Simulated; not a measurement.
The numbers below are computed, except where a source is named.
At62+, 23 electrons, occupied as [Ne] 3s1.5 3p6 3d5 4d0.5 (fractional occupations, a model configuration). Level of theory: Dirac Kohn-Sham, RPBE, spin-unpolarised, spherical densities, finite nucleus; open shells fill j = l - 1/2 first; Fermi nuclear charge, rms radius 5.5391 fm (a radial shooting solver on a logarithmic mesh with Libxc functionals).

Unscreened Slater integrals over Kohn-Sham orbitals (cm^-1). Large and small components are both included. Empty in this configuration: 4s1/2.

integral,value
"F0(4d3/2,4d3/2)",656660
"F2(4d3/2,4d3/2)",329510
"F0(4d3/2,3d5/2)",826950
"F2(4d3/2,3d5/2)",267240
"G2(4d3/2,3d5/2)",104530
"G4(4d3/2,3d5/2)",84323
"F0(4d3/2,3d3/2)",833060
"F2(4d3/2,3d3/2)",264120
"G0(4d3/2,3d3/2)",84620
"G2(4d3/2,3d3/2)",109010
"F0(4d3/2,3p3/2)",800660
"F2(4d3/2,3p3/2)",270400
"G1(4d3/2,3p3/2)",75724
"G3(4d3/2,3p3/2)",74140
"F0(4d3/2,4s1/2)",648640
"G2(4d3/2,4s1/2)",309570
"F0(3d5/2,3d5/2)",1374000
"F2(3d5/2,3d5/2)",711740
"F4(3d5/2,3d5/2)",460790
"F0(3d5/2,3d3/2)",1394800
"F2(3d5/2,3d3/2)",717820
"G2(3d5/2,3d3/2)",698770
"G4(3d5/2,3d3/2)",452090
"F0(3d5/2,3p3/2)",1269100
"F2(3d5/2,3p3/2)",604780
"G1(3d5/2,3p3/2)",626220
"G3(3d5/2,3p3/2)",423660
"F0(3d5/2,4s1/2)",802660
"G2(3d5/2,4s1/2)",78281
"F0(3d3/2,3d3/2)",1417100
"F2(3d3/2,3d3/2)",725590
"F0(3d3/2,3p3/2)",1285300
"F2(3d3/2,3p3/2)",601670
"G1(3d3/2,3p3/2)",609730
"G3(3d3/2,3p3/2)",412250
"F0(3d3/2,4s1/2)",807660
"G2(3d3/2,4s1/2)",77257
"F0(3p3/2,3p3/2)",1209400
"F2(3p3/2,3p3/2)",599860
"F0(3p3/2,4s1/2)",784940
"G1(3p3/2,4s1/2)",83270
"F0(4s1/2,4s1/2)",643840

The run behind this took 0.09 s of wall time on one thread (processor not recorded).
